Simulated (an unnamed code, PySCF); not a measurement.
Breaking the Ga1–H2 bond in GaH5O (SMILES O.[GaH3]) (multiplicity 1 held, fragments rigid). Energies count from the point at 1.574 Å.
Geometry at that point (charge 0, multiplicity 1):
```xyz
7

Ga    -0.450     0.232    -0.071
H     -0.654     0.709     1.415
H      0.141     1.263    -1.116
H     -1.224    -1.025    -0.619
O      1.467    -0.835     0.301
H      2.141    -0.233     0.640
H      1.818    -1.216    -0.513
```

```csv
level,energy at R = 5.038 Å (eV)
R-PBE/cc-pVTZ,4.453
U-r2SCAN/cc-pVTZ,3.649
R-B3LYP/LANL2DZ,5.158
U-B3LYP/cc-pVTZ,3.714
U-wB97X-V/cc-pVTZ,3.844
R-MP2/cc-pVTZ,5.213
R-SCS-MP2/cc-pVTZ,5.004
U-SCS-MP2/cc-pVTZ,3.716
R-CCSD/cc-pVTZ,4.037
U-CCSD/cc-pVTZ,3.710
R-CCSD(T)/cc-pVTZ,3.138
"CASSCF(2,2)/cc-pVTZ",3.302
"FIC-NEVPT4(SD) on CASSCF(2,2)/cc-pVTZ",3.701
"FIC-MRCISD+Q on CASSCF(2,2)/cc-pVTZ",3.726
```

The rows run from 3.138 (R-CCSD(T)/cc-pVTZ) to 5.213 eV (R-MP2/cc-pVTZ). In cc-pVTZ the value moves R-MP2 5.213, R-CCSD 4.037, R-CCSD(T) 3.138, a shift of -2.075 from R-MP2 to R-CCSD(T). At this distance R-MP2 and R-CCSD end too high and R-CCSD(T) too low (U-CCSD gives 3.710 eV, FIC-MRCISD+Q 3.726 eV): this is a failure of these methods on a closed-shell reference, not the bond's true energy. The 3 U-functionals in cc-pVTZ without D3 or D4 span 0.195, from U-r2SCAN to U-wB97X-V.

R- and RO- levels are restricted; in cc, def2 and unpolarised 6-31G sets they are followed outwards from rest. Unrestricted levels (U-) break spin symmetry where that is lower. Active spaces are followed from a long bond inwards. Curves can end on different states.

Cores are frozen in the correlated methods. Filled d and f shells under p-block atoms count as core. Rows in LANL2DZ carry no dispersion term and start afresh at each structure. LANL2DZ brings its own core potentials from Na on.

Doubts at one or more of the structures used: a restricted determinant that unrestricted orbitals would lower (R-PBE/cc-pVTZ, R-MP2/cc-pVTZ, R-SCS-MP2/cc-pVTZ, R-CCSD/cc-pVTZ, R-CCSD(T)/cc-pVTZ); a spin-contaminated determinant (U-r2SCAN/cc-pVTZ, U-B3LYP/cc-pVTZ, U-wB97X-V/cc-pVTZ, U-SCS-MP2/cc-pVTZ, U-CCSD/cc-pVTZ); other coupled-cluster roots lie near (R-CCSD/cc-pVTZ, R-CCSD(T)/cc-pVTZ); T1 above 0.05 (R-CCSD/cc-pVTZ, R-CCSD(T)/cc-pVTZ).

The values were computed with the unnamed code with Gaussian orbitals; PySCF for LANL2DZ rows. Each number belongs to the level named beside it.
